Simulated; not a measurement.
A nudged elastic band was laid between two geometries of CH₇ClFNSi₂ (13 atoms, charge 0, multiplicity 1).

Theory: RKS B3LYP-D4/def2-SVP.

* movable images: 5
* climbing image: yes
* spring: 5.0 eV/Å²
* optimiser: quadratic models (default)
* start path: IDPP
* force threshold: 0.03 eV/Å
* iteration limit: 60
* end points: relaxed

First end point:

```xyz
13
Properties=species:S:1:pos:R:3
N -1.035 -1.258 1.027
Si -0.016 0.091 0.667
Si 1.828 -0.676 -0.572
C -0.863 1.433 -0.428
F -1.028 0.939 -1.702
Cl -2.487 1.839 0.272
H -1.206 -1.951 0.304
H -1.876 -1.104 1.578
H 0.354 0.790 1.930
H 2.566 0.481 -1.159
H 1.342 -1.547 -1.683
H 2.765 -1.463 0.282
H -0.324 2.392 -0.499
```

Last end point:

```xyz
13
Properties=species:S:1:pos:R:3
N -1.126 -1.128 0.958
Si -0.055 0.174 0.599
Si 1.880 -0.670 -0.434
C -0.940 1.316 -0.666
F -1.013 0.722 -1.897
Cl -2.622 1.669 -0.066
H -2.071 -0.939 1.279
H -0.787 -2.029 1.276
H 0.300 1.093 1.730
H 2.758 0.466 -0.849
H 1.514 -1.470 -1.638
H 2.647 -1.541 0.508
H -0.465 2.304 -0.785
```

**Question.** What changes between the two ends?

**Answer.** No bond is made or broken. The height of N1 over the plane of its neighbours goes from -0.24 to -0.16 Å.

**Question.** What energy profile does the band end with?

**Answer.** The forces met the threshold. The highest image is number 3 of 0 to 6, 0.125 eV above the first end and 0.085 eV above the last; the last end lies 0.040 eV above the first. A vibrational analysis at the climbing image gives one clearly imaginary mode, 265i cm⁻¹: a first-order saddle point.

```csv
image,path coordinate (Å),energy (eV),height of N1 over the plane of its neighbours (Å)
0,0.00,0.000,-0.24
1,0.53,0.026,-0.24
2,1.06,0.089,-0.22
3,1.58,0.125,-0.22
4,2.06,0.097,-0.24
5,2.53,0.055,-0.22
6,3.01,0.040,-0.16
```

**Question.** What is the geometry of the highest image?

**Answer.** 
```xyz
13
Properties=species:S:1:pos:R:3:forces:R:3
N -1.160 -1.185 0.962 -0.01 0.00 0.00
Si -0.054 0.105 0.628 0.01 0.00 0.02
Si 1.918 -0.651 -0.414 -0.01 0.01 0.00
C -0.868 1.305 -0.642 0.00 -0.01 -0.01
F -0.851 0.725 -1.890 0.00 0.00 0.00
Cl -2.581 1.671 -0.186 0.00 0.00 0.00
H -2.022 -1.235 0.427 0.00 0.00 0.00
H -1.309 -1.497 1.916 0.00 0.00 0.00
H 0.260 0.901 1.855 0.00 0.00 0.00
H 2.747 0.504 -0.875 0.00 0.00 -0.01
H 1.568 -1.499 -1.590 0.01 0.00 0.00
H 2.737 -1.462 0.538 -0.01 0.00 0.00
H -0.365 2.283 -0.713 0.00 0.00 0.00
```

**Question.** What are the harmonic wavenumbers there?

**Answer.** 265i, 34, 90, 126, 151, 159, 217, 302, 330, 388, 442, 509, 522, 594, 713, 751, 788, 860, 887, 918, 946, 948, 1058, 1189, 1321, 1540, 2187, 2201, 2209, 2226, 3075, 3568, 3663 cm⁻¹.

Time of the run: 90 s on 2 threads of AMD EPYC 9R45 96-Core Processor (Zen 5), on a shared host, peak memory 0.37 GiB.
